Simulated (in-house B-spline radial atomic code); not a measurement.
**Binding energies in Es LXXVI (Es75+)**

NIST's tabulated ground configuration is [Ar] 3d6; each binding energy is the energy of the ion with one electron taken from that subshell, relaxed, less that of the parent. Computed with a radial B-spline atomic code at the basis-set limit: Dirac-Hartree-Fock, average of configuration, Fermi nucleus of rms radius 5.85048 fm. Energies include first-order Breit, QED and recoil terms.

```json
{"subshell": "1s", "X-ray name": "K", "binding energy (eV)": "144403", "-ε (eV)": "145412.5", "relaxation (eV)": "54.8"}
{"subshell": "2s", "X-ray name": "L1", "binding energy (eV)": "32623.1", "-ε (eV)": "32780.0", "relaxation (eV)": "16.7"}
{"subshell": "2p1/2", "X-ray name": "L2", "binding energy (eV)": "31741.5", "-ε (eV)": "31903.0", "relaxation (eV)": "21.6"}
{"subshell": "2p3/2", "X-ray name": "L3", "binding energy (eV)": "26203.3", "-ε (eV)": "26293.6", "relaxation (eV)": "15.9"}
{"subshell": "3s", "X-ray name": "M1", "binding energy (eV)": "12288", "-ε (eV)": "12324.8", "relaxation (eV)": "2.5"}
{"subshell": "3p1/2", "X-ray name": "M2", "binding energy (eV)": "11912.6", "-ε (eV)": "11949.5", "relaxation (eV)": "3.2"}
{"subshell": "3p3/2", "X-ray name": "M3", "binding energy (eV)": "10493.2", "-ε (eV)": "10513.4", "relaxation (eV)": "2.2"}
{"subshell": "3d", "X-ray name": "M4,5", "binding energy (eV)": "9835.1", "-ε (eV)": "9848.6", "relaxation (eV)": "3.0"}
```

Relaxation = -ε minus the binding energy without Breit, QED and recoil terms.

Emission lines follow as differences of binding energies, with λ = 12398.42 eV·Å / E:

| line | holes | energy (eV) | wavelength (Å) |
| --- | --- | --- | --- |
| K-L3 | 1s → 2p3/2 | 118199.9 | 0.10489 |
| K-L2 | 1s → 2p1/2 | 112661.7 | 0.11005 |
| K-M3 | 1s → 3p3/2 | 133910.0 | 0.092588 |
| L1-M3 | 2s → 3p3/2 | 22129.9 | 0.56026 |
| L3-M1 | 2p3/2 → 3s | 13915.3 | 0.89099 |

Q: What screening constant σ does Moseley's law, E = (3/4)·13.6057 eV·(Z - σ)², need for K-L3?

A: σ = -8.63.

Moseley's non-relativistic formula needs a falling, then negative, screening constant for heavy elements, because relativity binds the 1s electron more strongly than the formula allows.

Q: What does it cost to remove both a 2p1/2 and a 3s electron?

A: 44275 eV, which is 245.1 eV more than the two single binding energies together.

Q: What does it cost to remove both a 2p3/2 and a 3s electron?

A: 38726 eV, which is 234.8 eV more than the two single binding energies together.

Q: What does it cost to remove both a 3s and a 3p3/2 electron?

A: 22943 eV, which is 161.7 eV more than the two single binding energies together.

Time and hardware: 14 timed runs behind this took 0.28 to 0.49 s of wall time each (median 0.29 s), on one thread (processor not recorded).
